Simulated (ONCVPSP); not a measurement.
Plane-wave convergence, ONCV potential for francium

```json
{
 "Element": "francium (Fr)",
 "Generator": "ONCVPSP 4.0.1",
 "Type": "optimised norm-conserving Vanderbilt (ONCV)",
 "Functional": "BLYP",
 "Relativity": "scalar-relativistic",
 "Frozen core": "[Xe] 4f14 5d10",
 "Valence charge": "9",
 "Reference configuration": "6s2 6p6 6d0.5 7s0.5",
 "Partial waves": "6s+7s: rc 3.35 bohr, ncon 5, nbas 9, qcut 3.4 1/bohr, 2 projectors; 6p: rc 3.75 bohr, ncon 4, nbas 8, qcut 4.4 1/bohr, 2 projectors, debl 2.1 Ha; 6d: rc 4.00 bohr, ncon 4, nbas 9, qcut 2.1 1/bohr, 2 projectors, debl 0.6 Ha",
 "Local potential": "polynomial inside 2.65 bohr (lpopt 4, dvloc0 0 Ha)",
 "Core correction": "Teter function, parameters optimised by the program"
}
```

Task: For each optimised wave give the share of its norm inside rc, the residual kinetic energy above qcut (Ha) and the cutoffs (Ha) for errors of 10, 1, 0.1 and 0.01 mHa per electron.

Result:

```tsv
wave	norm inside rc	residual KE	10 mHa	1 mHa	0.1 mHa	0.01 mHa
6s	0.987	2.5e-05	1.5	3.4	5.1	11.8
7s	0.118	3.2e-05	1.2	3.1	5.1	9.6
6p	0.950	1.7e-09	2.4	3.4	4.2	4.9
p projector 2	0.226	2.9e-06	3.2	4.8	8.0	9.3
6d	0.205	4.9e-04	1.1	2.0	4.9	18.6
d projector 2	0.183	7.5e-03	2.1	2.9	5.8	13.5
```

The occupied waves need 3.4 Ha and 5.1 Ha for 1 and 0.1 mHa. 2 of 4 tests not solved or not reliable.

The ONCVPSP run behind this took 9.7 s of wall time on one thread (processor not recorded).
